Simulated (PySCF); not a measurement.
PySCF was given this input:
```python
from pyscf import gto, scf, solvent

mol = gto.M(
    atom='''
Cl   -0.00000000   -0.00000000   -0.07393369
H     0.00000000    0.00000000    1.25687273
''',
    basis='6-31g*',
    charge=1,
    spin=1,
    verbose=4,
)

mf = scf.UHF(mol)
mf = mf.PCM()
mf.with_solvent.method = 'IEF-PCM'
mf.with_solvent.eps = 8.93
mf.kernel()
```

Question: What does this run give for the nuclear repulsion energy, total energy, Mulliken (on the basis functions themselves) charges in atom order, number of basis functions, <S^2>?

Answer: 
| Property | Result |
|---|---|
| nuclear repulsion energy | 6.7598 Eh |
| total energy | -459.747937 Ha |
| Mulliken (on the basis functions themselves) charges in atom order | Cl1 0.56, H2 0.44 |
| number of basis functions | 20 |
| <S^2> | 0.757 |

These values belong to the state on which the SCF converged, which isn't shown to be the lowest.
